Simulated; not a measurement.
Species: the curium ion Cm+. Configuration: [Hg] 5f8 6p5 7s2 (not the ground configuration).

All-electron calculation, Dirac Kohn-Sham, PBE, spin-unpolarised, spherical densities, finite nucleus; open shells fill j = l - 1/2 first; Fermi nuclear charge, rms radius 5.8153 fm. Program: a radial shooting solver on a logarithmic mesh with Libxc functionals.

Energy parts (eV):
| part | energy |
|---|---|
| total | -852768.38 |
| kinetic | 1068297.72 |
| electron-nucleus | -2222361.08 |
| Hartree | 315391.76 |
| exchange-correlation | -14096.78 |

Orbitals (lengths in bohr, moments of r in powers of bohr):
orbital  occ.  eigenvalue (eV)   <1/r>  small-component weight
1s1/2       2        -128367.0   132.4                1.41e-01
2s1/2       2        -24377.24   33.81                3.34e-02
2p1/2       2        -23571.73   33.83                3.37e-02
2p3/2       4        -18832.60   23.94                2.79e-02
3s1/2       2        -6243.441   12.25                1.16e-02
3p1/2       2        -5869.243   12.17                1.15e-02
3p3/2       4        -4765.128   9.547                9.85e-03
3d3/2       4        -4169.941   9.451                9.74e-03
3d5/2       6        -3951.443   8.946                9.33e-03
4s1/2       2        -1635.928   5.255                4.26e-03
4p1/2       2        -1463.649   5.149                4.17e-03
4p3/2       4        -1169.645   4.251                3.52e-03
4d3/2       4        -895.1176   4.075                3.30e-03
4d5/2       6        -841.8346   3.898                3.15e-03
4f5/2       6        -480.3549   3.647                2.81e-03
4f7/2       8        -465.9711   3.580                2.75e-03
5s1/2       2        -376.0393   2.362                1.43e-03
5p1/2       2        -306.7666   2.251                1.33e-03
5p3/2       4        -233.7448   1.911                1.09e-03
5d3/2       4        -131.9562   1.690                8.88e-04
5d5/2       6        -121.0948   1.621                8.36e-04
6s1/2       2         -62.0756  0.9883                3.45e-04
6p1/2       2         -41.7432  0.8765                2.76e-04
6p3/2       3         -30.0971  0.7322                2.02e-04
5f5/2       6         -13.4007   1.084                4.05e-04
5f7/2       2         -12.0677   1.051                3.84e-04
7s1/2       2         -10.4459  0.3584                5.02e-05

The highest occupied level is 7s1/2 at -10.446 eV. Summed over all electrons, <r^2> = 78.52 bohr^2, which gives a Langevin (diamagnetic) susceptibility term of -62.2 x 10^-6 cm^3/mol. The density falls to 0.001 e/bohr^3 at r = 4.83 bohr.

The calculation behind this took 0.28 s of wall time on one thread (processor not recorded).
